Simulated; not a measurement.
Ho3+, configuration [Xe] 4f9 5f1 (not the ground configuration).

Calculated with a radial shooting solver on a logarithmic mesh with Libxc functionals: scalar-relativistic Kohn-Sham, HCTH/407, spin-polarised, spherical densities, point nucleus; open shells are filled with parallel spins first (spin-orbit coupling, left out, can overturn this in heavy ions).

Energy parts (hartree):
part                       energy
total                 -12621.2852
kinetic                13649.9804
electron-nucleus      -30821.9592
Hartree                 4827.2263
exchange-correlation    -276.5327

Orbitals (lengths in bohr, moments of r in powers of bohr; r(max) is where P^2 peaks):
orbital  occ.  eigenvalue (hartree)      <r>   r(max)   <1/r>      <r^2>
1s up       1             -2040.802  0.02074  0.01312   76.03  0.0005885
1s down     1             -2040.802  0.02074  0.01312   76.03  0.0005885
2s up       1             -343.1676  0.08810  0.07463   17.69   0.009170
2s down     1             -343.1641  0.08810  0.07463   17.69   0.009170
2p up       3             -304.3362  0.07806  0.06060   16.38   0.007439
2p down     3             -304.3337  0.07806  0.06060   16.38   0.007439
3s up       1             -78.16556   0.2299   0.2113   6.515    0.06040
3s down     1             -78.06855   0.2297   0.2112   6.521    0.06030
3p up       3             -66.29472   0.2289   0.2077   6.098    0.06071
3p down     3             -66.19773   0.2287   0.2076   6.104    0.06060
3d up       5             -51.22662   0.2078   0.1695   5.784    0.05069
3d down     5             -51.15237   0.2075   0.1694   5.790    0.05055
4s up       1             -16.96526   0.5173   0.4832   2.760     0.3020
4s down     1             -16.76581   0.5174   0.4831   2.757     0.3022
4p up       3             -13.04215   0.5476   0.5046   2.531     0.3410
4p down     3             -12.84549   0.5478   0.5045   2.529     0.3413
4d up       5              -7.73938   0.5903   0.5208   2.243     0.4038
4d down     5              -7.54462   0.5913   0.5208   2.239     0.4054
4f up       7              -1.90747   0.7311   0.5118   1.740     0.6716
4f down     2              -1.72643   0.7507   0.5141   1.713     0.7170
5s up       1              -3.37883    1.214    1.105   1.096      1.652
5s down     1              -3.28610    1.230    1.116   1.078      1.697
5p up       3              -2.37775    1.387    1.240  0.9435      2.167
5p down     3              -2.31268    1.413    1.256  0.9233      2.251
5d up       0              -1.16096    1.882    1.585  0.6835      4.070
5d down     0              -1.14162    1.897    1.622  0.6671      4.061
5f up       1              -0.44207    4.263    3.951  0.2817      20.39
6s up       0              -0.99401    2.904    2.611  0.4424      9.414
6s down     0              -0.96507    2.553    2.635  0.4988      7.097
6p up       0              -0.77478    3.481    3.248  0.3622      13.44
6p down     0              -0.65657    2.693    2.876  0.4815      7.940
6f up       0              -0.25942    8.099    8.465  0.1651      73.89

The highest occupied level is 5f up at -12.029 eV. The configuration is held as typed, so some empty levels lie below it. The density falls to 0.001 e/bohr^3 at r = 4.56 bohr. Spin moment in Bohr magnetons: 6. Summed over all electrons, <r^2> = 50.88 bohr^2, which gives a Langevin (diamagnetic) susceptibility term of -40.3 x 10^-6 cm^3/mol.

The calculation behind this took 0.58 s (wall time) on one thread (processor not recorded).
